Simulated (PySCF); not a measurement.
**Vertical ionisation of several complexes**

Computed with PySCF 2.14.0, BP86, def2-SVP on the ligands and scalar-relativistic core potentials on the metal (def2; Stuttgart 1997 for actinides; CRENBL for Ra), no spin-orbit coupling, vacuum. One electron is taken off at the relaxed geometry; the lower of the one or two spin states computed is given. Charges are Mulliken's.

| compound | state | point group | M–first ligand (Å) | ionisation energy (eV) | −ε(HOMO) (eV) | state after | change of charge on M (e) | spin on M after (e) |
| --- | --- | --- | --- | --- | --- | --- | --- | --- |
| BiBr3 | singlet | C3v | 2.642 | 9.74 | 7.10 | doublet | 0.15 | 0.01 |
| Bi(CH3)2H3 | singlet | D3h | 2.349 | 7.49 | 4.87 | doublet | -0.04 | -0.10 |
| La(CN)3 | singlet | C3v | 2.483 | 10.51 | 8.04 | doublet | 0.28 | 0.06 |
| Ra(NO2)2 | singlet | D2d | 2.740 | 7.71 | 4.90 | doublet | 0.27 | 0.02 |
| Tl(SH) | singlet | Cs | 2.630 | 8.57 | 5.28 | doublet | 0.52 | 0.25 |

Q: What follows for compound OsO2F2, state triplet, point group C2v, M–first ligand (Å) 1.726?

A: ionisation energy (eV): 9.90, −ε(HOMO) (eV): 6.11, state after: doublet, change of charge on M (e): 0.30, spin on M after (e): 0.68.

One start shape was tried for each compound. Distances are means of the shortest metal–ligand contacts. Open shells may have lower solutions than those found. Unstable modes were found for Ra(NO2)2.

Time and hardware: 18 timed runs behind this (inputs of 3 to 12 atoms) took 0.8 s to 1.7 min of wall time each (median 18 s), on 2 threads of various Arm Neoverse and Intel Xeon processors. The hosts were shared with other jobs.
